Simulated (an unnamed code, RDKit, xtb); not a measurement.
System: C3H8S, net charge 0, singlet state. SMILES: CCCS

Atoms: C1, C2, C3, S4, H5, H6, H7, H8, H9, H10, H11, H12. Bonds: C1-C2, C1-H5, C1-H6, C1-H7, C2-C3, C2-H8, C2-H9, C3-S4, C3-H10, C3-H11, S4-H12.

Optimised bond lengths (Å) and angles (degrees) at several levels: UFF with RDKit; GFN1-xTB with xtb; B3LYP-D3(BJ)/def2-TZVP with the unnamed code.

```json
[
 {"coordinate": "C1-C2", "UFF": "1.526", "GFN1-xTB": "1.529", "B3LYP-D3(BJ)/def2-TZVP": "[?]"},
 {"coordinate": "C1-H5", "UFF": "1.111", "GFN1-xTB": "1.091", "B3LYP-D3(BJ)/def2-TZVP": "[?]"},
 {"coordinate": "C1-H6", "UFF": "1.110", "GFN1-xTB": "1.090", "B3LYP-D3(BJ)/def2-TZVP": "[?]"},
 {"coordinate": "C2-C3", "UFF": "1.529", "GFN1-xTB": "1.527", "B3LYP-D3(BJ)/def2-TZVP": "[?]"},
 {"coordinate": "C2-H8", "UFF": "1.112", "GFN1-xTB": "1.095", "B3LYP-D3(BJ)/def2-TZVP": "[?]"},
 {"coordinate": "C2-H9", "UFF": "1.112", "GFN1-xTB": "1.094", "B3LYP-D3(BJ)/def2-TZVP": "[?]"},
 {"coordinate": "C3-S4", "UFF": "1.820", "GFN1-xTB": "1.814", "B3LYP-D3(BJ)/def2-TZVP": "[?]"},
 {"coordinate": "S4-H12", "UFF": "1.408", "GFN1-xTB": "1.329", "B3LYP-D3(BJ)/def2-TZVP": "[?]"},
 {"coordinate": "C2-C1-H5", "UFF": "110.3", "GFN1-xTB": "110.5", "B3LYP-D3(BJ)/def2-TZVP": "[?]"},
 {"coordinate": "C2-C1-H7", "UFF": "110.3", "GFN1-xTB": "110.5", "B3LYP-D3(BJ)/def2-TZVP": "[?]"},
 {"coordinate": "H5-C1-H6", "UFF": "108.6", "GFN1-xTB": "108.6", "B3LYP-D3(BJ)/def2-TZVP": "[?]"},
 {"coordinate": "C1-C2-C3", "UFF": "111.2", "GFN1-xTB": "111.4", "B3LYP-D3(BJ)/def2-TZVP": "[?]"},
 {"coordinate": "C1-C2-H8", "UFF": "108.9", "GFN1-xTB": "109.5", "B3LYP-D3(BJ)/def2-TZVP": "[?]"}
]
```

### Question
Complete the blanks.

### Answer

- C1-C2, B3LYP-D3(BJ)/def2-TZVP: 1.528
- C1-H5, B3LYP-D3(BJ)/def2-TZVP: 1.093
- C1-H6, B3LYP-D3(BJ)/def2-TZVP: 1.091
- C2-C3, B3LYP-D3(BJ)/def2-TZVP: 1.523
- C2-H8, B3LYP-D3(BJ)/def2-TZVP: 1.094
- C2-H9, B3LYP-D3(BJ)/def2-TZVP: 1.092
- C3-S4, B3LYP-D3(BJ)/def2-TZVP: 1.828
- S4-H12, B3LYP-D3(BJ)/def2-TZVP: 1.344
- C2-C1-H5, B3LYP-D3(BJ)/def2-TZVP: 111.1
- C2-C1-H7, B3LYP-D3(BJ)/def2-TZVP: 111.3
- H5-C1-H6, B3LYP-D3(BJ)/def2-TZVP: 107.7
- C1-C2-C3, B3LYP-D3(BJ)/def2-TZVP: 112.1
- C1-C2-H8, B3LYP-D3(BJ)/def2-TZVP: 109.8
